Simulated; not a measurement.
`BB(C)F` + `BNC` → `BN(C)B(C)F` + BH₃  (cleavage of the B–B bond)

Computed with an electronic-structure code on PBE0-D4/def2-TZVP structures; ΔE is electronic, products minus reactants. CCSD(T)/CBS adds triple-zeta CCSD(T) − MP2 to the extrapolated MP2 energy (def2 sets, frozen cores). This one scheme is used for every species. DFT in def2-TZVPP. One conformer a species, not always the lowest.

```json
{"level": "r2SCAN-D4", "ΔE (kJ/mol)": "-105.0", "difference from CCSD(T)/CBS": "7.9"}
{"level": "B97M-V", "ΔE (kJ/mol)": "-102.2", "difference from CCSD(T)/CBS": "10.7"}
{"level": "CAM-B3LYP-D4", "ΔE (kJ/mol)": "-109.2", "difference from CCSD(T)/CBS": "3.7"}
{"level": "B2PLYP", "ΔE (kJ/mol)": "-107.8", "difference from CCSD(T)/CBS": "5.1"}
{"level": "PBE", "ΔE (kJ/mol)": "-87.4", "difference from CCSD(T)/CBS": "25.5"}
{"level": "BHLYP", "ΔE (kJ/mol)": "-108.8", "difference from CCSD(T)/CBS": "4.1"}
{"level": "CCSD/def2-SVP", "ΔE (kJ/mol)": "-116.3", "difference from CCSD(T)/CBS": "-3.4"}
{"level": "HF/def2-TZVPP", "ΔE (kJ/mol)": "-115.6", "difference from CCSD(T)/CBS": "-2.7"}
{"level": "CCSD(T)/def2-TZVPP", "ΔE (kJ/mol)": "-114.6", "difference from CCSD(T)/CBS": "-1.7"}
{"level": "CCSD/CBS(def2)", "ΔE (kJ/mol)": "-111.8", "difference from CCSD(T)/CBS": "1.1"}
{"level": "CCSD(T)/CBS", "ΔE (kJ/mol)": "-112.9", "difference from CCSD(T)/CBS": "0"}
```

Largest T1 diagnostic among the species: 0.012.

Leaving LDA and LC-ωPBE aside and taking each functional with its dispersion term where it has one, the values, not all of them listed here, spread over 22.2 kJ/mol, from BHLYP-D4 to PBE-D4. LDA lies −12.0 kJ/mol from PBE without D4. From r2SCAN to r2SCAN0 (25 % exact exchange), in def2-TZVPP and without D4, ΔE moves by −4.7 kJ/mol. The D4 term adds −8.6 kJ/mol with B3LYP and −4.8 kJ/mol with PBE0; it sums over pairs of atoms, weighted by their polarisabilities, and B3LYP, whose exchange is more repulsive, gets the larger term.

B3LYP here is the variant with VWN-RPA as its local correlation; programs differ in this.

CCSD(T)/CBS has its own doubt, a few kJ/mol and more with outer-core shells, so smaller differences from it don't rank the levels.

Wall times of runs on species here (4 to 14 atoms): PBE-D4/def2-TZVPP single point (4 runs), 0.65 to 3.8 s each; PBE0-D4/def2-TZVPP single point (4 runs), 0.45 to 3.7 s each; CAM-B3LYP-D4/def2-TZVPP single point (4 runs), 0.65 to 4.5 s each; r2SCAN-D4/def2-TZVPP single point (4 runs), 0.9 to 6.5 s each; PBE0-D4/def2-TZVP relaxation (4 runs), 2 s to 1.9 min each; PBE0-D4/def2-TZVP vibrational analysis (4 runs), 3.5 s to 4.3 min each. They ran on 2 to 4 threads of various AMD EPYC and Arm Neoverse processors (where recorded). Some hosts were shared, and the program was a development build.
